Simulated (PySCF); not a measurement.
Work out the structure from these simulated measurements.

Elements present: B, C and H. Monoisotopic mass: 57.0881 u (electron mass counted); charge -1.

* Rotational structure: rotational constants A, B, C: 7.749, 7.238, 4.352 GHz [PBE0-D3(BJ)/def2-SVP]
* Couplings: largest of the computed one-bond spin–spin couplings (means over like bonds): 13C–1H +125.8 (×6), 13C–1H +117.7, 11B–1H +88.9 (×3), 13C–11B +44.9, 13C–13C +33.2 (×2) Hz [B3LYP/pcJ-1, spin–dipole term left out for some pairs]
* NMR, other nuclei: isotropic shieldings of nuclei other than C and H, by class: 130 (1 B) ppm [GIAO PBE0/pcSseg-1]
* 13C NMR: chemical shifts (computed TMS as zero) by class: 31.2 (2 C), 23.3 (1 C) ppm [GIAO PBE0/pcSseg-1]
* 1H NMR: chemical shifts (computed TMS as zero) by class: 0.73 (6 H), 0.70 (3 H), 0.38 (1 H) ppm [GIAO PBE0/pcSseg-1]
* XPS: B1s 187.4, C1s 284.5, C1s 285.7 (×2) eV [ΔSCF SCAN, pcX-2 on the ionised atom, pcseg-1 elsewhere, spin-free X2C]

The electronic properties come from PySCF, for the isolated species, density fitting. Levels stand in brackets. Isolated species at its PBE0-D3(BJ)/def2-SVP geometry, gas phase. The geometry's basis has no diffuse functions, a weakness for an anion. No diffuse functions stand in pcJ-1 and pcSseg-1, which bears on an anion's orbital energies. NMR values are class means; diastereotopic atoms form classes of their own.

Q: Which formula fits the mass and the elements?

A: C3H10B (calculated 57.0881). No other formula that holds each of these elements comes within 0.0003 u with a fitting electron parity and a possible valence count.

Q: Propose a structure and show how it fits.

A: Numbering: `[BH3-:1][CH:2]([CH3:3])[CH3:4]`. 3 carbons fall into 2 classes; from least to most shielded: methyl carbon [C3/C4] (31.2 ppm, 2 C), sp3 carbon bound to boron [C2] (23.3 ppm). Hydrogen classes from least to most shielded: 6 H on 2 methyl carbons, C3/C4 (0.73 ppm, a mean of values up to 0.7 ppm apart in this geometry), 3 H on a four-coordinate boron, B1 (0.70 ppm), 1 H on an sp3 carbon bound to boron, C2 (0.38 ppm). The other shieldings belong to: 130 ppm, four-coordinate boron [B1]. The couplings run between: +125.8 Hz, methyl carbon [C3] and its hydrogen (with 5 like pairs); +117.7 Hz, sp3 carbon bound to boron [C2] and its hydrogen; +88.9 Hz, four-coordinate boron [B1] and its hydrogen (with 2 like pairs); +44.9 Hz, sp3 carbon bound to boron [C2] and four-coordinate boron [B1]; +33.2 Hz, sp3 carbon bound to boron [C2] and methyl carbon [C3] (with 1 like pair). The core levels belong to: B1s 187.4 eV, four-coordinate boron [B1]; C1s 284.5 eV, sp3 carbon bound to boron [C2]; C1s 285.7 eV, methyl carbon [C3/C4]. The optimised geometry has point group Cs and is an asymmetric top. Structure: `[BH3-]C(C)C`. The assignments are read from this structure; whether some other isomer fits the data as well wasn't checked.

Cost: 4 timed runs behind this (inputs of 14 atoms) took 7.9 to 18 s of wall time each, on one thread (processor not recorded). Among them: PBE0/pcSseg-1 NMR shielding, 7.9 s; PBE0-D3(BJ)/def2-SVP geometry optimisation, 12 s; B3LYP/pcJ-1 indirect spin-spin coupling, 18 s. The times give a sense of scale, and aren't a controlled comparison.
